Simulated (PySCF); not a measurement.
C$_{3}$H$_{8}$In, doublet, at a GFN2-xTB geometry (such geometries of metal compounds can be far from the true shape) (the spin is typed, not shown lowest) (all electrons, no relativity); SCAN/STO-3G in PySCF.

Starting point, a job that works:

The PySCF input:
```python
from pyscf import gto, scf, dft

mol = gto.M(
    atom='''
In    0.180383    0.451338    0.200769
C    -1.561851    1.146072    1.674964
H    -1.894097    0.254443    2.206083
H    -2.386511    1.537348    1.079984
H    -1.243701    1.899721    2.392665
C    -0.155828   -1.704880   -0.895024
C     0.835226   -2.012747   -1.996975
H    -1.178863   -1.649088   -1.274179
H    -0.111466   -2.444806   -0.092684
H     1.853456   -2.044741   -1.606074
H     0.790707   -1.255953   -2.782148
H     0.626431   -2.983154   -2.459134
''',
    basis='sto-3g',
    charge=0,
    spin=1,
    verbose=4,
)

mf = dft.UKS(mol)
mf.xc = 'scan'
mf.kernel()
mf.analyze()
```

It converges to -5802.91613 Eh.

Edit:
```diff
 mf.xc = 'scan'
+mf.disp = 'd3-bj'
 mf.kernel()
```

### Question
Predict the outcome of the edited job.

### Answer
The dispersion key is misspelt. The program stops before any SCF cycle: `ValueError: Unknown dispersion version d3-bj.`.

Edit:
```diff
     atom='''
-In    0.180383    0.451338    0.200769
-C    -1.561851    1.146072    1.674964
-H    -1.894097    0.254443    2.206083
-H    -2.386511    1.537348    1.079984
-H    -1.243701    1.899721    2.392665
-C    -0.155828   -1.704880   -0.895024
-C     0.835226   -2.012747   -1.996975
-H    -1.178863   -1.649088   -1.274179
-H    -0.111466   -2.444806   -0.092684
-H     1.853456   -2.044741   -1.606074
-H     0.790707   -1.255953   -2.782148
-H     0.626431   -2.983154   -2.459134
+Inx    0.18038291    0.45133796    0.20076928
+C    -1.56185133    1.14607226    1.67496398
+H    -1.89409718    0.25444339    2.20608348
+H    -2.38651056    1.53734791    1.07998422
+H    -1.24370066    1.89972072    2.39266481
+C    -0.15582807   -1.70488049   -0.89502404
+C     0.83522602   -2.01274680   -1.99697459
+H    -1.17886301   -1.64908784   -1.27417861
+H    -0.11146560   -2.44480568   -0.09268406
+H     1.85345642   -2.04474072   -1.60607392
+H     0.79070723   -1.25595343   -2.78214841
+H     0.62643121   -2.98315435   -2.45913436
 ''',
```

### Question
What happens when this is run?

### Answer
The element symbol of atom 1 was typed as Inx. The program stops before any SCF cycle: `RuntimeError: Unsupported atom symbol INX`.

Edit:
```diff
     atom='''
-In    0.180383    0.451338    0.200769
-C    -1.561851    1.146072    1.674964
-H    -1.894097    0.254443    2.206083
-H    -2.386511    1.537348    1.079984
-H    -1.243701    1.899721    2.392665
-C    -0.155828   -1.704880   -0.895024
-C     0.835226   -2.012747   -1.996975
-H    -1.178863   -1.649088   -1.274179
-H    -0.111466   -2.444806   -0.092684
-H     1.853456   -2.044741   -1.606074
-H     0.790707   -1.255953   -2.782148
-H     0.626431   -2.983154   -2.459134
+In    0.18038291    0.45133796    0.20076928
+C    -1.56185133    1.14607226    1.67496398
+H    -1.89409718    0.25444339    2.20608348
+H    -2.38651056    1.53734791    1.07998422
+H    -1.24370066    1.89972072    2.39266481
+C    -0.15582807   -1.70488049   -0.89502404
+C     0.83522602   -2.01274680   -1.99697459
+H    -0.46273855   -1.68814270   -1.00877041
+H    -0.11146560   -2.44480568   -0.09268406
+H     1.85345642   -2.04474072   -1.60607392
+H     0.79070723   -1.25595343   -2.78214841
+H     0.62643121   -2.98315435   -2.45913436
 ''',
```

### Question
What does the program do after this edit?

### Answer
Atom 8 was placed far too close to atom 6. The run ends without an error, but with the wrong result: -5799.92200 Eh against -5802.91613 Eh for the correct input (2.99 Eh). Signs: nuclear repulsion 312.02 Eh in place of 303.28 Eh.

Edit:
```diff
     atom='''
-In    0.180383    0.451338    0.200769
-C    -1.561851    1.146072    1.674964
-H    -1.894097    0.254443    2.206083
-H    -2.386511    1.537348    1.079984
-H    -1.243701    1.899721    2.392665
-C    -0.155828   -1.704880   -0.895024
-C     0.835226   -2.012747   -1.996975
-H    -1.178863   -1.649088   -1.274179
-H    -0.111466   -2.444806   -0.092684
-H     1.853456   -2.044741   -1.606074
-H     0.790707   -1.255953   -2.782148
-H     0.626431   -2.983154   -2.459134
+In    0.34087430    0.85290513    0.37939895
+C    -2.95147126    2.16576269    3.16522319
+H    -3.57932492    0.48082832    4.16889359
+H    -4.50985135    2.90516651    2.04087439
+H    -2.35025363    3.58995187    4.52148120
+C    -0.29447237   -3.22175720   -1.69135031
+C     1.57834843   -3.80354021   -3.77373505
+H    -2.22772823   -3.11632437   -2.40784861
+H    -0.21063946   -4.62001316   -0.17514749
+H     3.50252502   -3.86399996   -3.03503984
+H     1.49422011   -2.37340801   -5.25749853
+H     1.18378342   -5.63734471   -4.64709044
 ''',
```

### Question
Predict the outcome of the edited job.

### Answer
Coordinates in bohr were typed where the program reads ångström. The run doesn't converge: `SCF not converged.`.

Edit:
```diff
     charge=0,
-    spin=1,
+    spin=2,
 )
```

### Question
What does the program do after this edit?

### Answer
spin was given the multiplicity 2S+1, but PySCF reads 2S. The program stops before any SCF cycle: `RuntimeError: Electron number 75 and spin 2 are not consistent`.
